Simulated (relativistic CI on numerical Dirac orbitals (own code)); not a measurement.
## One change at a time: Lv XCIX

Base calculation: Dirac-Coulomb-Breit CI, separate exchange-only KLI orbitals for each configuration, QED by a radiative potential, unscaled Slater integrals.

Configurations in the expansion (outside the closed core [Ne]): 3s²3p⁶, 3s²3p⁵3d, 3s3p⁶3d, 3s²3p⁵4s, 3s²3p⁵4p, 3s²3p⁵4d, 3s²3p⁵4f, 3s3p⁶4s, 3p⁶3d², 3p⁵3d³, 3p⁵3d²4s, 3p⁵3d²4p, 3p⁵3d²4d, 3p⁵3d²4f. Double excitations out of closed p, d and f shells are left out; levels of such configurations are missing from the list, as are those of other unlisted configurations, and high levels can miss mixing partners.

Variants: (1) valence Slater integrals scaled by 0.9. Shifts of the energy above 3s²3p⁶ ¹S0, in eV, for the lowest level and the first level of each name with at least 55 % of one term (blank where a level changes its place among those of its configuration and J or its character, or is not in the variant):

```
        Level     Base   Δ(1)
   3s²3p⁶ ¹S0     0.00   0.00
3s²3p⁵3d ³P°0   433.03  +3.89
3s²3p⁵3d ³P°1   455.45  +1.57
3s²3p⁵3d ³F°4  1062.81  +1.33
3s²3p⁵3d ³D°3  1093.24  -1.44
3s²3p⁵3d ¹P°1  1145.16  -6.61
3s²3p⁵3d ³F°2  4047.80  +1.93
  3s3p⁶3d ³D1  4480.05  +1.14
  3s3p⁶3d ³D2  4494.46  -0.44
  3s3p⁶3d ³D3  5099.43  +1.17
  3s3p⁶3d ¹D2  5128.23  -1.57
3s²3p⁵4s ³P°2  6045.68  +0.25
3s²3p⁵4s ¹P°1  6054.06  -0.63
 3s²3p⁵4p ³D3  7614.41  +0.27
 3s²3p⁵4p ¹P1  7614.48  +0.32
 3s²3p⁵4p ³P2  7625.66  -0.76
 3s²3p⁵4p ¹S0  7666.15  -4.62
3s²3p⁵4d ³P°0  7816.01  +1.19
3s²3p⁵4d ³P°1  7824.35  +0.22
3s²3p⁵4d ³F°4  8074.37  +0.34
3s²3p⁵4d ¹P°1  8079.72  -0.25
3s²3p⁵4d ³D°3  8085.85  -0.72
```

At this charge energies of transitions that change n are usually good to better than 1 %, and those within a shell (Δn = 0) to a few per cent.

Ionisation energy from the two ground configurations alone: base 16827.3 eV.

LS names give the leading component of a level, which can be under half, so a name can repeat, a term be missing and a line seem to break the LS rules.

Of two timed runs behind this, the shorter took 0.81 s of wall time and the longer 0.84 s, on one thread of Intel Xeon 6975P-C (Granite Rapids). The hosts were shared with other jobs.
